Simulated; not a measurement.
Reaction (formal exchange of groups at the Se–C bond): `[SeH]C1BO1` + `C/C(O)=C/Br` → `C/C(O)=C\[SeH]` + `BrC1BO1`

Computed with an electronic-structure code on PBE0-D4/def2-TZVP structures; ΔE is electronic, products minus reactants. CBS: MP2 limit from def2 TZ/QZ plus the TZ coupled-cluster correction, frozen cores. Double bonds are as drawn, so ΔE can hold a change between cis and trans. DFT in def2-TZVPP. B3LYP here is the variant with VWN-RPA as its local correlation; programs differ in this. For Br, Se outer-core shells are correlated without core-valence functions, which leaves a few kJ/mol of doubt a bond. Scalar relativity is left out up to krypton. Each species was taken in one conformer, which may not be the lowest.

Task: Is it downhill or uphill in electronic energy at CCSD(T)/CBS, and by how much? (An estimate is asked.)

Result: The calculation gave: Uphill: ΔE = +5.0 kcal/mol.

Task: What do these levels give: PBE0-D4, ωB97X-V, ωB97M-V, r2SCAN, PBE0, B3LYP, MP2/def2-TZVPP, SCS-MP2/def2-TZVPP, CCSD/def2-TZVPP, CCSD(T)/def2-TZVPP, SCS-MP2/def2-QZVPP, CCSD/CBS(def2)? (An estimate is asked.)

Result: Computed: PBE0-D4 5.0, ωB97X-V 4.7, ωB97M-V 4.7, r2SCAN 5.7, PBE0 5.1, B3LYP 5.3, MP2/def2-TZVPP 5.4, SCS-MP2/def2-TZVPP 5.0, CCSD/def2-TZVPP 4.8, CCSD(T)/def2-TZVPP 5.1, SCS-MP2/def2-QZVPP 4.9, CCSD/CBS(def2) 4.7 kcal/mol.

Largest T1 diagnostic among the species: 0.014.

In def2-TZVPP, CCSD(T) changes the Hartree–Fock value by +1.3 kcal/mol (the triples alone add +0.3 kcal/mol) and MP2 changes it by +1.5 kcal/mol.

Wall-clock times of runs on species here (6 to 11 atoms): PBE0-D4/def2-TZVPP single point (4 runs), 3.4 to 4.5 s each; B97M-V/def2-TZVPP single point (3 runs), 10 to 17 s each; PBE0-D4/def2-TZVP relaxation (4 runs), 26 to 46 s each; CCSD(T)/def2-TZVPP single point (4 runs), 95 s to 5.2 min each. They ran on 2 to 4 threads of Arm Neoverse N1 or Arm Neoverse V1. The hosts were shared with other jobs. The program was a development build.
